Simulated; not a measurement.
Problem. The mean radii <r> (bohr) of the occupied orbitals of an atom or ion are listed with their occupations. All-electron calculation, scalar-relativistic Kohn-Sham, LDA (Slater exchange, Perdew-Wang correlation), spin-polarised, spherical densities, finite nucleus; Fermi nuclear charge, rms radius of each element as measured or else 0.836 A^(1/3) + 0.57 fm. Program: a radial shooting solver on a logarithmic mesh with Libxc functionals.

orbital  occ.       <r>
1s          2  0.008967
2s          2   0.03744
2p          6   0.03865
3s          2   0.09397

Name the element and its charge. Open shells, if any, are filled with parallel spins first.

Solution. Z = 117, tennessine, charge +105: Ts105+ in [Ne] 3s2. The 1s radius gives Z: for a bare nucleus <r> = (2 gamma + 1)/(2Z) with gamma = sqrt(1 - (Z/c)^2), 0.008723 bohr for Z = 117, and screening makes it slightly larger (0.008967 here). The occupations add up to 12, and the charge is Z minus that.

Timing: the calculation behind this took 0.11 s of wall time on one thread (processor not recorded).
